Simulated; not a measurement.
All-electron atom: At2+ in [Hg] 6p3 (the NIST ground configuration).

Method: scalar-relativistic Kohn-Sham, SCAN, spin-unpolarised, spherical densities, finite nucleus; meta-GGA in the generalised Kohn-Sham scheme; Fermi nuclear charge, rms radius 5.5391 fm; computed with a radial shooting solver on a logarithmic mesh with Libxc functionals.

Energy parts (eV):
total: -622116.63
kinetic: 710286.33
electron-nucleus: -1556839.21
Hartree: 235648.83
exchange-correlation: -11212.58

Orbitals (lengths in bohr, moments of r in powers of bohr; r(90%) holds 90 % of the orbital's charge):
[
 {"orbital": "1s", "occ.": "2", "eigenvalue (eV)": "-95987.39", "r(90%)": "0.0281", "<r^2>": "0.0003253", "<r>": "0.01529"},
 {"orbital": "2s", "occ.": "2", "eigenvalue (eV)": "-17449.99", "r(90%)": "0.100", "<r^2>": "0.004907", "<r>": "0.06428"},
 {"orbital": "2p", "occ.": "6", "eigenvalue (eV)": "-14844.51", "r(90%)": "0.0961", "<r^2>": "0.004236", "<r>": "0.05882"},
 {"orbital": "3s", "occ.": "2", "eigenvalue (eV)": "-4286.563", "r(90%)": "0.243", "<r^2>": "0.03146", "<r>": "0.1658"},
 {"orbital": "3p", "occ.": "6", "eigenvalue (eV)": "-3543.612", "r(90%)": "0.252", "<r^2>": "0.03292", "<r>": "0.1684"},
 {"orbital": "3d", "occ.": "10", "eigenvalue (eV)": "-2817.660", "r(90%)": "0.237", "<r^2>": "0.02735", "<r>": "0.1529"},
 {"orbital": "4s", "occ.": "2", "eigenvalue (eV)": "-1031.674", "r(90%)": "0.519", "<r^2>": "0.1487", "<r>": "0.3631"},
 {"orbital": "4p", "occ.": "6", "eigenvalue (eV)": "-787.3136", "r(90%)": "0.561", "<r^2>": "0.1709", "<r>": "0.3880"},
 {"orbital": "4d", "occ.": "10", "eigenvalue (eV)": "-513.8023", "r(90%)": "0.603", "<r^2>": "0.1902", "<r>": "0.4062"},
 {"orbital": "4f", "occ.": "14", "eigenvalue (eV)": "-215.7715", "r(90%)": "0.657", "<r^2>": "0.2072", "<r>": "0.4178"},
 {"orbital": "5s", "occ.": "2", "eigenvalue (eV)": "-208.8686", "r(90%)": "1.12", "<r^2>": "0.6984", "<r>": "0.7903"},
 {"orbital": "5p", "occ.": "6", "eigenvalue (eV)": "-138.5642", "r(90%)": "1.28", "<r^2>": "0.8999", "<r>": "0.8946"},
 {"orbital": "5d", "occ.": "10", "eigenvalue (eV)": "-59.5242", "r(90%)": "1.66", "<r^2>": "1.431", "<r>": "1.117"},
 {"orbital": "6s", "occ.": "2", "eigenvalue (eV)": "-37.5784", "r(90%)": "2.71", "<r^2>": "4.004", "<r>": "1.891"},
 {"orbital": "6p", "occ.": "3", "eigenvalue (eV)": "-23.2443", "r(90%)": "3.40", "<r^2>": "6.201", "<r>": "2.350"}
]

The highest occupied level is 6p at -23.244 eV. The density falls to 0.001 e/bohr^3 at r = 4.03 bohr. For comparison, the ionisation energy in NIST's Atomic Spectra Database is 26.58 eV (semi-empirical). In exact Kohn-Sham theory the highest level is minus the ionisation energy, but local and semilocal functionals leave it too shallow, through self-interaction and a potential that decays too fast; potentials with the right tail come closer.

Beside tabulated values, note that spin-unpolarised runs miss the spin-polarisation part of the exchange energy of open shells, and scalar-relativistic runs lack spin-orbit coupling.

Run time: the calculation behind this took 0.17 s of wall time on one thread (processor not recorded).
